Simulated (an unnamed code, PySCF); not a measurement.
C₆H₁₅N, charge -1, doublet, at the geometry of the source list (a state made from the parent by changing its charge; the spin is typed, not shown lowest) (in this run its highest filled SCF level lies above zero, so its values depend strongly on the basis, on diffuse functions most of all). Base run: CCSD(T)/STO-3G in PySCF.

The PySCF input:
```python
from pyscf import gto, scf, cc

mol = gto.M(
    atom='''
C    -1.632800    2.007400   -0.078500
C    -0.539000    1.215800   -0.786800
N     0.275600    0.424800    0.120600
C    -0.464200   -0.533700    0.921900
C    -1.157300   -1.675500    0.164200
C     1.430800   -0.123600   -0.570300
C     2.445200   -0.765500    0.369700
H    -1.213800    2.535100    0.774600
H    -2.054100    2.735500   -0.768300
H    -2.438500    1.363600    0.264600
H    -0.989800    0.601800   -1.588300
H     0.137100    1.927600   -1.270900
H     0.231500   -0.958600    1.647100
H    -1.212200    0.023100    1.488400
H    -0.433300   -2.276400   -0.380700
H    -1.888300   -1.287000   -0.540600
H    -1.672700   -2.319000    0.872600
H     1.144700   -0.849600   -1.353700
H     1.918500    0.716400   -1.075100
H     2.087500   -1.713900    0.762000
H     3.369800   -0.952500   -0.172200
H     2.655500   -0.095800    1.199800
''',
    basis='sto-3g',
    charge=-1,
    spin=1,
    verbose=4,
)

mf = scf.UHF(mol)
mf.kernel()

mycc = cc.CCSD(mf)
mycc.kernel()
et = mycc.ccsd_t()
print('E(CCSD(T)) = %.10f' % (mycc.e_tot + et))
```

The same geometry, method and basis name were run in the unnamed code and PySCF, at each program's defaults and at the settings that a row names. The base is PySCF at its defaults. Differences at the defaults can come from grids, fitting, cores and function types together.

```
code and settings                                                                 ΔE vs base (mEh)  basis functions      E (Eh)  SCF cycles
--------------------------------------------------------------------------------  ----------------  ---------------  ----------  ----------
PySCF, defaults (exact integrals, spherical functions, all electrons correlated)             0.000               50  -286.88768          15
unnamed code, defaults (factorised integrals, spherical functions, frozen core)                    2.914               50  -286.88476           -
PySCF, frozen core                                                                           2.862               50  -286.88481          15
unnamed code, high accuracy, frozen core                                                           2.862               50  -286.88481           -
```

Open shells are given as the SCF converged; they aren't shown to be the lowest states, and a large step between rows can be another state.
